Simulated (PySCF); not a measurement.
## Two-component Hartree-Fock for Pa⁶³⁺ (protactinium, charge +63)

Start: [Ar] 3d10. Calculated with PySCF 2.14 in an even-tempered Gaussian basis (15 s from 21 bohr⁻², ratio 2.8; 13 p from 27 bohr⁻², ratio 2.8; 8 d from 27 bohr⁻², ratio 2.8; 3 f from 98 bohr⁻², ratio 3): generalised Hartree-Fock with the X2C-1e Hamiltonian and a Gaussian nucleus; one run each with spin-orbit coupling (SO) switched off, then screened by Boettger's factors.

```json
{"spinor shell": "1s1/2", "electrons": "2", "ε, spin-free (eV)": "-117318.6", "ε, screened SO (eV)": "-117250.2", "weight of nominal j (screened SO)": "1.000", "rms radius, screened SO (bohr)": "0.0155"}
{"spinor shell": "2s1/2", "electrons": "2", "ε, spin-free (eV)": "-25183.2", "ε, screened SO (eV)": "-25163.0", "weight of nominal j (screened SO)": "1.000", "rms radius, screened SO (bohr)": "0.0628"}
{"spinor shell": "2p1/2", "electrons": "2", "ε, spin-free (eV)": "-21710.3", "ε, screened SO (eV)": "-24397.7", "weight of nominal j (screened SO)": "1.000", "rms radius, screened SO (bohr)": "0.0526"}
{"spinor shell": "2p3/2", "electrons": "4", "ε, spin-free (eV)": "-21710.3", "ε, screened SO (eV)": "-20749.4", "weight of nominal j (screened SO)": "1.000", "rms radius, screened SO (bohr)": "0.0619"}
{"spinor shell": "3s1/2", "electrons": "2", "ε, spin-free (eV)": "-9108.3", "ε, screened SO (eV)": "-9102.8", "weight of nominal j (screened SO)": "1.000", "rms radius, screened SO (bohr)": "0.158"}
{"spinor shell": "3p1/2", "electrons": "2", "ε, spin-free (eV)": "-8113.8", "ε, screened SO (eV)": "-8767.6", "weight of nominal j (screened SO)": "1.000", "rms radius, screened SO (bohr)": "0.150"}
{"spinor shell": "3p3/2", "electrons": "4", "ε, spin-free (eV)": "-8113.8", "ε, screened SO (eV)": "-7873.9", "weight of nominal j (screened SO)": "1.000", "rms radius, screened SO (bohr)": "0.167"}
{"spinor shell": "3d3/2", "electrons": "4", "ε, spin-free (eV)": "-7262.4", "ε, screened SO (eV)": "-7372.3", "weight of nominal j (screened SO)": "1.000", "rms radius, screened SO (bohr)": "0.144"}
{"spinor shell": "3d5/2", "electrons": "6", "ε, spin-free (eV)": "-7262.4", "ε, screened SO (eV)": "-7188.2", "weight of nominal j (screened SO)": "1.000", "rms radius, screened SO (bohr)": "0.148"}
```

| quantity | spin-free | screened SO |
| --- | --- | --- |
| E (hartree) | -23690.04803 | -23764.57435 |
| M_J | 0 | 0 |
| ⟨J²⟩ | 0.000 | 0.000 |
| ⟨L²⟩ | 0.000 | 0.161 |
| ⟨S²⟩ | 0.000 | 0.161 |

Breit and QED terms are absent; they matter most for the inner s and p1/2 levels.

Densities and radii are taken from the X2C orbitals without a picture-change correction, which distorts them close to the nucleus.

Without spin-orbit coupling the j labels of p, d and f shells carry no meaning; the spin-free column gives the mean over the occupied spinors of each nl shell.
